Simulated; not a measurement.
Values are calculated unless marked as measured or tabulated.
Np2+, configuration [Xe] 4f14 5d10 5f5 6s1.5 6p6 6d0.5 (fractional occupations, a model configuration).

Level of theory: scalar-relativistic Kohn-Sham, HCTH/407, spin-polarised, spherical densities, point nucleus; open shells are filled with parallel spins first (spin-orbit coupling, left out, can overturn this in heavy ions) (a radial shooting solver on a logarithmic mesh with Libxc functionals).

Energy parts (eV):
total: -783166.28
kinetic: 926513.82
electron-nucleus: -1986382.33
Hartree: 290214.41
exchange-correlation: -13512.18

Orbitals (lengths in bohr, moments of r in powers of bohr; <r^-3> diverges for s and p1/2; r(90%) holds 90 % of the orbital's charge):
orbital  occ.  eigenvalue (eV)  <r^-3>  r(90%)       <r^4>      <r^2>
1s up       1        -119210.6       -  0.0249   1.843e-07  0.0002534
1s down     1        -119210.5       -  0.0249   1.843e-07  0.0002534
2s up       1        -22406.71       -  0.0881  0.00002510   0.003781
2s down     1        -22406.66       -  0.0881  0.00002510   0.003781
2p up       3        -18539.20   49780  0.0862  0.00002315   0.003404
2p down     3        -18539.16   49780  0.0862  0.00002315   0.003404
3s up       1        -5689.824       -   0.214   0.0008848    0.02422
3s down     1        -5689.296       -   0.214   0.0008847    0.02422
3p up       3        -4619.537   12130   0.224    0.001065    0.02610
3p down     3        -4618.989   12130   0.224    0.001065    0.02610
3d up       5        -3710.450    1336   0.211   0.0008226    0.02174
3d down     5        -3710.011    1336   0.211   0.0008224    0.02174
4s up       1        -1469.416       -   0.449     0.01776     0.1115
4s down     1        -1469.038       -   0.449     0.01776     0.1115
4p up       3        -1119.863    3214   0.490     0.02484     0.1306
4p down     3        -1119.532    3213   0.490     0.02483     0.1306
4d up       5        -774.7877   323.2   0.520     0.03106     0.1422
4d down     5        -774.4243   323.2   0.520     0.03102     0.1421
4f up       7        -410.5987   72.65   0.536     0.03509     0.1405
4f down     7        -410.0596   72.65   0.536     0.03497     0.1404
5s up       1        -338.3255       -   0.921      0.3176     0.4761
5s down     1        -336.5467       -   0.918      0.3140     0.4736
5p up       3        -229.8858   766.9    1.05      0.5280     0.6081
5p down     3        -227.4778   775.2    1.04      0.5194     0.6034
5d up       5        -117.5608   62.78    1.26       1.084     0.8466
5d down     5        -114.3694   63.90    1.25       1.062     0.8372
5f up       5         -17.6218   6.184    2.22       11.45      2.324
5f down     0         -14.0170   5.904    2.45       16.99      2.706
6s up       1         -63.6580       -    2.04       7.544      2.298
6s down   0.5         -59.5948       -    2.06       7.967      2.349
6p up       3         -37.5779   125.3    2.53       17.80      3.476
6p down     3         -34.3889   115.8    2.63       20.79      3.705
6d up     0.5         -14.2209   5.588    3.99       109.8      8.133
6d down     0         -13.2970   4.220    4.10       114.8      8.876

The highest occupied level is 6d up at -14.221 eV. The density falls to 0.001 e/bohr^3 at r = 3.87 bohr. Summed over all electrons, <r^2> = 58.55 bohr^2, which gives a Langevin (diamagnetic) susceptibility term of -46.4 x 10^-6 cm^3/mol. Spin moment in Bohr magnetons: 6.

Time and hardware: the run behind this took 0.52 s of wall time on one thread (processor not recorded).
